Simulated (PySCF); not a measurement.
# Basis-set dependence of population analyses: `FCC#C[BH2-][PH3+]`

Species: C3H7BFP.
Bonds: F1–C2, C2–C3, C3–C4 (triple), C4–B5, B5–P6. Hydrogens: H7, H8 on C2; H9, H10 on B5; H11, H12, H13 on P6.

PBE0 throughout (PySCF), one geometry, spherical d and f functions. Isolated species at its PBE0-D3(BJ)/def2-SVP geometry, gas phase. Atoms taken as equivalent share a column and are averaged. The first 7 of 9 kinds of atom are listed.

Mulliken charges (e):

```tsv
basis	functions	F1	C2	C3	C4	B5	P6	H7/H8
STO-3G	41	-0.112	-0.055	-0.119	-0.145	-0.093	+0.484	+0.087
6-31G	72	-0.344	-0.025	-0.005	-0.181	-0.199	+0.238	+0.186
pcSseg-0	72	-0.388	+0.061	-0.263	-0.271	-0.185	-0.136	+0.246
6-31G*	102	-0.341	-0.062	+0.115	-0.162	-0.306	+0.157	+0.180
cc-pVDZ	123	-0.244	+0.231	-0.095	-0.169	-0.178	+0.188	+0.059
def2-SVP	123	-0.279	+0.336	+0.034	-0.363	-0.196	+0.222	+0.052
aug-cc-pVDZ	205	-0.456	+0.800	-0.468	+0.318	-1.240	-1.059	-0.118
6-311+G(2d,p)	212	-0.253	-0.387	+0.221	+0.031	-0.426	+0.148	+0.161
def2-TZVP	234	-0.222	-0.121	-0.138	+0.069	-0.296	+0.079	+0.128
cc-pVTZ	282	-0.227	+0.140	+0.066	-0.287	-0.284	+0.199	+0.070
IGLO-III	289	-0.257	+0.007	-0.148	-0.151	-0.060	+0.538	+0.128
pcSseg-2	321	-0.298	+0.322	-0.096	-0.371	+0.023	+0.379	+0.038
```

IAO charges (e):

```csv
basis,functions,F1,C2,C3,C4,B5,P6,H7/H8
STO-3G,41,-0.140,-0.113,-0.104,-0.131,-0.390,+0.571,+0.132
6-31G,72,-0.304,-0.008,-0.106,-0.114,-0.431,+0.456,+0.163
pcSseg-0,72,-0.295,-0.004,-0.105,-0.110,-0.446,+0.415,+0.159
6-31G*,102,-0.311,+0.032,-0.104,-0.122,-0.448,+0.581,+0.152
cc-pVDZ,123,-0.313,+0.029,-0.107,-0.121,-0.462,+0.577,+0.155
def2-SVP,123,-0.315,+0.033,-0.104,-0.116,-0.463,+0.593,+0.152
aug-cc-pVDZ,205,-0.331,+0.029,-0.109,-0.120,-0.462,+0.577,+0.162
"6-311+G(2d,p)",212,-0.332,+0.026,-0.108,-0.120,-0.470,+0.605,+0.163
def2-TZVP,234,-0.330,+0.032,-0.108,-0.121,-0.471,+0.609,+0.161
cc-pVTZ,282,-0.327,+0.030,-0.107,-0.122,-0.468,+0.593,+0.160
IGLO-III,289,-0.332,+0.028,-0.108,-0.121,-0.471,+0.608,+0.163
pcSseg-2,321,-0.331,+0.030,-0.108,-0.119,-0.468,+0.604,+0.161
```

Hirshfeld charges (e):

| basis | functions | F1 | C2 | C3 | C4 | B5 | P6 | H7/H8 |
| --- | --- | --- | --- | --- | --- | --- | --- | --- |
| STO-3G | 41 | -0.084 | +0.091 | -0.137 | -0.147 | -0.055 | +0.445 | +0.017 |
| 6-31G | 72 | -0.143 | +0.053 | -0.102 | -0.122 | -0.072 | +0.324 | +0.052 |
| pcSseg-0 | 72 | -0.134 | +0.048 | -0.097 | -0.130 | -0.078 | +0.345 | +0.051 |
| 6-31G* | 102 | -0.129 | +0.049 | -0.096 | -0.123 | -0.076 | +0.318 | +0.051 |
| cc-pVDZ | 123 | -0.117 | +0.034 | -0.092 | -0.126 | -0.080 | +0.330 | +0.051 |
| def2-SVP | 123 | -0.125 | +0.035 | -0.090 | -0.126 | -0.087 | +0.344 | +0.052 |
| aug-cc-pVDZ | 205 | -0.129 | +0.025 | -0.089 | -0.125 | -0.080 | +0.316 | +0.057 |
| 6-311+G(2d,p) | 212 | -0.133 | +0.030 | -0.091 | -0.129 | -0.080 | +0.326 | +0.057 |
| def2-TZVP | 234 | -0.128 | +0.027 | -0.088 | -0.126 | -0.081 | +0.318 | +0.056 |
| cc-pVTZ | 282 | -0.124 | +0.027 | -0.087 | -0.125 | -0.081 | +0.318 | +0.055 |
| IGLO-III | 289 | -0.129 | +0.024 | -0.091 | -0.129 | -0.082 | +0.321 | +0.057 |
| pcSseg-2 | 321 | -0.130 | +0.024 | -0.086 | -0.124 | -0.082 | +0.319 | +0.057 |

Q: Which scheme is steadiest as the basis changes?

A: Largest range over the bases for any column: Hirshfeld 0.13 e, IAO 0.19 e, Mulliken 1.60 e. Hirshfeld charges move least and Mulliken charges most, counted in e. Without the minimal STO-3G basis the ranges are Hirshfeld 0.03, IAO 0.19, Mulliken 1.60 e.

Q: How much do the charges still move between the two largest bases, IGLO-III and pcSseg-2?

A: At most, over all atoms: Mulliken 0.314 e, IAO 0.004 e, Hirshfeld 0.004 e.

Q: What do the same runs give for the total energy, the frontier levels and the dipole moment?

A: 
| basis | energy (Eh) | HOMO (eV) | LUMO (eV) | μ (D) |
| --- | --- | --- | --- | --- |
| STO-3G | -577.0834 | -4.20 | 4.67 | 5.34 |
| 6-31G | -583.9607 | -6.67 | 0.36 | 3.83 |
| pcSseg-0 | -583.1201 | -6.95 | 0.03 | 3.87 |
| 6-31G* | -584.0518 | -6.63 | 0.18 | 3.57 |
| cc-pVDZ | -584.0944 | -6.76 | 0.03 | 3.60 |
| def2-SVP | -583.7983 | -6.83 | 0.00 | 3.65 |
| aug-cc-pVDZ | -584.1154 | -6.93 | -0.63 | 3.46 |
| 6-311+G(2d,p) | -584.1715 | -6.97 | -0.57 | 3.46 |
| def2-TZVP | -584.1948 | -6.95 | -0.25 | 3.45 |
| cc-pVTZ | -584.1876 | -6.91 | -0.19 | 3.46 |
| IGLO-III | -584.2003 | -6.96 | -0.30 | 3.47 |
| pcSseg-2 | -584.2013 | -6.96 | -0.35 | 3.50 |

The dipole is fixed by the density alone, so its range of 1.89 D shows that the density itself changes with the basis, not only its division among atoms.

Timing: 12 timed runs behind this (inputs of 13 atoms) needed 3.2 to 52 s of wall time each (median 18 s), on one thread of Arm Neoverse V2. Of these: PBE0/STO-3G NMR shielding, 3.2 s; PBE0/6-31G NMR shielding, 6.2 s; PBE0/def2-SVP NMR shielding, 10 s; PBE0/6-311+G(2d,p) NMR shielding, 26 s; PBE0/cc-pVTZ NMR shielding, 40 s; PBE0/pcSseg-2 NMR shielding, 52 s. This isn't a like-for-like benchmark. The hosts were shared, so the times are rough.
